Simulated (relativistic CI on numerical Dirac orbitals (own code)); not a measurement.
Method of calculation: Dirac-Coulomb-Breit CI, separate exchange-only KLI orbitals for each configuration, a model potential for QED, unscaled Slater integrals (own radial code, finite nucleus).

The strongest absorption lines from the ground level of an ion, among the configurations computed and to levels below about 48.8 eV (vacuum wavelength in nm, gf): 26.585 (0.34), 27.787 (0.3), 28.050 (0.68), 34.522 (0.54), 35.005 (2.8), 35.246 (0.95), 67.224 (0.89), 70.324 (1.1).

(1) Which ion is it?
A. Hs4+
B. Hs6+
C. Sg4+
D. Rf2+

## Answers

(1) B. Hs6+ has 102 electrons and the ground level 5f14.6p6.6d2 3F_2; the strongest line goes to 5f14.6p6.6d.6f 3G°_3. The pattern of lines fixes the number of electrons, and along that sequence the line energies rise steadily with the charge (about as its square where n changes within one kind of shell, about linearly where n is kept but much faster in heavy ions where fine structure, which grows about as Z⁴, sets the gap, and irregularly where shells cross), which fixes Z. Configurations outside the model, such as inner-shell arrays, can give stronger lines. At this charge configurations can still be misplaced by up to about 7 % of their energy. Terms inside the open d or f shell come out 10 to 20 % too wide with unscaled integrals. Levels and lines within the n = 5 or 6 shells can be off by up to 10 % or somewhat more, and those that change n by about 2 %, since core polarisation is missing.

LS names give the leading component of a level, which can be under half, so a name can repeat, a term be missing and a line seem to break the LS rules.

Timing: the run behind this took 4 s (wall time) on one thread (processor not recorded).
